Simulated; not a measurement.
Neutral hassium inside a hard spherical wall (all orbitals vanish at R), configuration held at [Rn] 5f14 6d6 7s2 and not refilled when levels cross. Method: scalar-relativistic Kohn-Sham, PBEsol, spin-polarised, spherical densities, finite nucleus; open shells are filled with parallel spins first (spin-orbit coupling, left out, can overturn this in heavy ions); Fermi nuclear charge, rms radius 5.97 fm (estimated from 0.836 A^(1/3) + 0.57 fm); computed with a radial shooting solver on a logarithmic mesh with Libxc functionals. Eigenvalues in eV for spin up, with the zero of energy where the potential of the charges vanishes at infinity; a dash marks a level that is unbound or too diffuse for the functional's potential to be trusted. A positive occupied level is held by the wall or, in an anion where self-interaction has pushed it up, behind a barrier. The pressure on the wall is -dE/dV.

R (bohr)  E (hartree)  kinetic (hartree)    e(6p)    e(5f)   e(7s)   e(6d)  e(7p, empty)  e(7d, empty)  pressure (GPa)
free      -42515.7204          54594.334  -47.794  -42.930  -8.379  -6.006        -1.264             -               0
20        -42515.7204          54594.334  -47.794  -42.930  -8.379  -6.006        -1.264             -        < 0.0001
15        -42515.7204          54594.334  -47.794  -42.930  -8.379  -6.006        -1.260         1.429        < 0.0001
10        -42515.7203          54594.336  -47.782  -42.918  -8.369  -5.994        -1.151         2.975         0.00420
8         -42515.7184          54594.356  -47.679  -42.813  -8.290  -5.903        -0.797         4.946          0.0991
7         -42515.7126          54594.408  -47.458  -42.586  -8.113  -5.709        -0.271         6.922           0.510
5         -42515.5930          54595.192  -45.195  -40.187  -6.017  -3.682         4.094        17.663            17.1
4         -42515.1630          54597.414  -40.934  -35.472  -0.914   0.477        13.133        34.465             124
2.5       -42508.3333          54626.908  -16.103   -7.086  50.332  31.995        90.113        142.18            5650
1.5       -42427.0559          54930.103   133.68   113.55  409.20  232.04        529.42        647.34          282000

Cost: 10 timed runs behind this took 0.33 to 0.56 s of wall time each (median 0.36 s), on one thread (processor not recorded).
